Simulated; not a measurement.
Po V, configuration [Hg] (the NIST ground configuration).

Method: Dirac Kohn-Sham, PBE, spin-unpolarised, spherical densities, point nucleus; computed with a radial shooting solver on a logarithmic mesh with Libxc functionals.

Energy parts (Ry):
part                        energy
total                  -44489.0889
kinetic                 52295.3920
electron-nucleus      -112780.1989
Hartree                 16807.5518
exchange-correlation     -811.8338

Orbitals (lengths in bohr, moments of r in powers of bohr):
| orbital | occ. | eigenvalue (Ry) | <r^2> |
|---|---|---|---|
| 1s1/2 | 2 | -6846.837 | 0.0003352 |
| 2s1/2 | 2 | -1237.023 | 0.005014 |
| 2p1/2 | 2 | -1188.960 | 0.003516 |
| 2p3/2 | 4 | -1008.368 | 0.004695 |
| 3s1/2 | 2 | -302.4608 | 0.03246 |
| 3p1/2 | 2 | -280.7672 | 0.02944 |
| 3p3/2 | 4 | -240.1913 | 0.03573 |
| 3d3/2 | 4 | -204.8616 | 0.02715 |
| 3d5/2 | 6 | -196.2965 | 0.02885 |
| 4s1/2 | 2 | -72.65032 | 0.1545 |
| 4p1/2 | 2 | -63.18140 | 0.1562 |
| 4p3/2 | 4 | -53.11444 | 0.1866 |
| 4d3/2 | 4 | -37.76974 | 0.1921 |
| 4d5/2 | 6 | -35.89181 | 0.2024 |
| 4f5/2 | 6 | -15.93695 | 0.2160 |
| 4f7/2 | 8 | -15.49744 | 0.2221 |
| 5s1/2 | 2 | -15.58885 | 0.7340 |
| 5p1/2 | 2 | -12.25705 | 0.8300 |
| 5p3/2 | 4 | -10.25836 | 1.006 |
| 5d3/2 | 4 | -5.55117 | 1.477 |
| 5d5/2 | 6 | -5.29209 | 1.572 |
| 6s1/2 | 2 | -3.95495 | 3.957 |

The highest occupied level is 6s1/2 at -53.810 eV. The density falls to 0.001 e/bohr^3 at r = 3.28 bohr. Summed over all electrons, <r^2> = 37.41 bohr^2, which gives a Langevin (diamagnetic) susceptibility term of -29.6 x 10^-6 cm^3/mol.

Run time: the run behind this took 0.15 s of wall time on one thread (processor not recorded).
